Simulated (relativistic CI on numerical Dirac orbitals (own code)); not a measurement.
## Calculated levels, Lv C

Calculated at this level of theory: Dirac-Coulomb-Breit CI, KLI orbitals optimised for each configuration, a model potential for QED, unscaled Slater integrals (own radial code, finite nucleus).

Configuration list (outside the closed core [Ne]): 3s²3p⁵, 3s²3p⁴3d, 3s3p⁶, 3s3p⁵3d, 3s3p⁴3d², 3p⁶3d, 3s²3p⁴4s, 3s²3p³3d4p, 3s²3p⁴4p, 3s3p⁴3d4s, 3s²3p⁴4d, 3s²3p⁴4f, 3p⁶4s, 3s3p⁵4s, 3p⁶4p, 3s3p⁵4p, 3s²3p⁴5s, 3s²3p³4s4p, 3s3p⁵4d, 3p⁵3d4p, 3s²3p⁴5p, 3s3p⁵4f, 3s²3p⁴5d, 3s²3p⁴5f, 3s²3p⁴5g, 3s3p⁴4s², 3s²3p⁴6s, 3s²3p⁴6p, 3s²3p³3d², 3s²3p²3d³, 3s3p³3d³, 3s²3p²3d²4s, 3s²3p²3d²4p, 3s²3p²3d²4d, 3p⁵3d², 3p⁴3d³, 3p⁴3d²4s, 3p⁴3d²4p, 3p⁴3d²4d, 3s²3p³3d4s, 3s3p³3d²4s, 3s²3p²3d4s², 3s²3p²3d4s4p, 3s²3p²3d4s4d, 3s²3p³4s², 3s3p³3d4s², 3s²3p²4s²4p, 3s²3p²4s²4d, 3p⁵3d4s, 3p⁴3d4s², 3p⁴3d4s4p, 3p⁴3d4s4d, 3s²3p³4p², 3s²3p²3d4p², 3s3p³3d4p², 3s²3p²4s4p², 3s²3p²4p³, 3s²3p²4p²4d. Double excitations out of closed p, d and f shells are left out; levels of such configurations are missing from the list, as are those of other unlisted configurations, and high levels can miss mixing partners. These lack a partner that the ground configuration has and come out too high: 3s²3p⁴4f, 3s3p⁵4p, 3s²3p⁴5s, 3s3p⁵4d, 3s²3p⁴5p.

The lowest level is 3s²3p⁵ ²P°3/2, with 100 % of that term; Hund's rules for 3s²3p⁵ give ²P° with J = 3/2, in agreement.

```
No.  Configuration  Term     J   E (eV)    %  Next component (%)         jj configuration (%)
  1         3s²3p⁵   ²P°   3/2     0.00  100                                    3p3/2^3 (100)
  2       3s²3p⁴3d    ²D   3/2   426.83   34               33 ⁴D          3p3/2^2 3d3/2 (100)
  3       3s²3p⁴3d    ⁴D   5/2   438.90   30               29 ²F          3p3/2^2 3d3/2 (100)
  4       3s²3p⁴3d    ²F   7/2   439.30   38               30 ²G          3p3/2^2 3d3/2 (100)
  5       3s²3p⁴3d    ⁴P   1/2   440.85   54               23 ²P          3p3/2^2 3d3/2 (100)
  6       3s²3p⁴3d    ²D   3/2   478.48   65               18 ⁴F          3p3/2^2 3d3/2 (100)
  7      3s²3p³3d²   ⁴F°   3/2   880.50   27              24 ²D°          3p3/2 3d3/2^2 (100)
  8      3s²3p³3d²   ²G°   7/2   891.44   27              22 ²F°          3p3/2 3d3/2^2 (100)
  9      3s²3p³3d²   ²F°   5/2   891.93   25              22 ⁴F°          3p3/2 3d3/2^2 (100)
 10      3s²3p³3d²   ⁴D°   1/2   893.74   48              29 ²P°          3p3/2 3d3/2^2 (100)
 11      3s²3p³3d²   ²P°   3/2   941.86   25              21 ²D°          3p3/2 3d3/2^2 (100)
 12       3s²3p⁴3d    ²F   7/2  1051.91   50               40 ⁴D          3p3/2^2 3d5/2 (100)
 13       3s²3p⁴3d    ⁴F   9/2  1053.50   67               33 ²G          3p3/2^2 3d5/2 (100)
 14       3s²3p⁴3d    ²P   1/2  1073.86   65               21 ²S          3p3/2^2 3d5/2 (100)
 15       3s²3p⁴3d    ²D   5/2  1108.01   57               21 ⁴P          3p3/2^2 3d5/2 (100)
 16       3s²3p⁴3d    ²P   3/2  1120.34   46               33 ²D          3p3/2^2 3d5/2 (100)
 17       3s²3p⁴3d    ²D   5/2  1127.22   65               19 ⁴D          3p3/2^2 3d5/2 (100)
 18      3s²3p²3d³    ⁴F   3/2  1365.59   32               26 ²D        3p1/2^2 3d3/2^3 (100)
 19      3s²3p³3d²   ⁴G°   9/2  1497.33   33              17 ²G°      3p3/2 3d3/2 3d5/2 (100)
 20      3s²3p³3d²   ⁴F°   7/2  1507.64   22              21 ²F°      3p3/2 3d3/2 3d5/2 (100)
 21      3s²3p³3d²   ²H°  11/2  1527.47   44              30 ⁴G°      3p3/2 3d3/2 3d5/2 (100)
 22      3s²3p³3d²   ²F°   5/2  1529.86   24              17 ⁴D°      3p3/2 3d3/2 3d5/2 (100)
 23      3s²3p³3d²   ⁴D°   3/2  1530.26   33              20 ²D°      3p3/2 3d3/2 3d5/2 (100)
 24      3s²3p³3d²   ⁴P°   1/2  1531.37   39              22 ²S°      3p3/2 3d3/2 3d5/2 (100)
 25      3s²3p³3d²   ⁴D°   5/2  1532.13   27              18 ⁴P°      3p3/2 3d3/2 3d5/2 (100)
 26      3s²3p³3d²   ²F°   7/2  1539.20   32              29 ²G°      3p3/2 3d3/2 3d5/2 (100)
 27      3s²3p³3d²   ²G°   7/2  1560.83   25              21 ²F°      3p3/2 3d3/2 3d5/2 (100)
 28      3s²3p³3d²   ²D°   5/2  1561.29   25              20 ⁴F°      3p3/2 3d3/2 3d5/2 (100)
 29      3s²3p³3d²   ²G°   9/2  1568.46   39              25 ²H°      3p3/2 3d3/2 3d5/2 (100)
 30      3s²3p³3d²   ²P°   3/2  1569.42   22              18 ⁴P°      3p3/2 3d3/2 3d5/2 (100)
 31      3s²3p³3d²   ²D°   3/2  1586.18   27              24 ⁴F°      3p3/2 3d3/2 3d5/2 (100)
 32      3s²3p³3d²   ²F°   5/2  1594.75   48              22 ²D°      3p3/2 3d3/2 3d5/2 (100)
 33      3s²3p³3d²   ²P°   1/2  1601.40   49              35 ⁴D°      3p3/2 3d3/2 3d5/2 (100)
 34      3s²3p²3d³    ⁴F   5/2  1994.49   33               17 ⁶G  3p1/2^2 3d3/2^2 3d5/2 (100)
 35      3s²3p²3d³    ⁴P   3/2  2005.50   19               18 ⁴F  3p1/2^2 3d3/2^2 3d5/2 (100)
 36      3s²3p²3d³    ²H   9/2  2007.11   28               23 ²G  3p1/2^2 3d3/2^2 3d5/2 (100)
 37      3s²3p²3d³    ²G   7/2  2011.21   26               19 ²F  3p1/2^2 3d3/2^2 3d5/2 (100)
 38      3s²3p²3d³    ⁴P   1/2  2015.13   31               24 ²P  3p1/2^2 3d3/2^2 3d5/2 (100)
 39      3s²3p²3d³    ²D   5/2  2064.29   26               20 ²F  3p1/2^2 3d3/2^2 3d5/2 (100)
 40      3s²3p³3d²   ⁴G°  11/2  2142.28   45              24 ²H°          3p3/2 3d5/2^2 (100)
 41      3s²3p³3d²   ²D°   5/2  2163.27   32              22 ²F°          3p3/2 3d5/2^2 (100)
 42      3s²3p³3d²   ²F°   7/2  2167.11   32              30 ⁴D°          3p3/2 3d5/2^2 (100)
 43      3s²3p³3d²   ⁴F°   9/2  2172.70   42              28 ²G°          3p3/2 3d5/2^2 (100)
 44      3s²3p³3d²   ²P°   1/2  2198.74   48              19 ⁴D°          3p3/2 3d5/2^2 (100)
 45      3s²3p³3d²   ²F°   7/2  2223.71   36              25 ⁴D°          3p3/2 3d5/2^2 (100)
```

Energies count from the lowest computed level; ° marks odd parity. Filled j subshells are mostly left out of the jj labels.

The mean weight of the leading LS term, summed over parents, in these 45 levels is 39 %, and that of the leading jj configuration (from the same eigenvectors) 100 %, so jj coupling describes them better and the LS labels are nominal.

At this charge energies of transitions that change n are usually good to better than 1 %, and those within a shell (Δn = 0) to a few per cent.

LS names give the leading component of a level, which can be under half, so a name can repeat, a term be missing and a line seem to break the LS rules.

Cost: the run behind this took 22 s on one thread of Arm Neoverse N1. The host was shared with other jobs, which can slow a run.
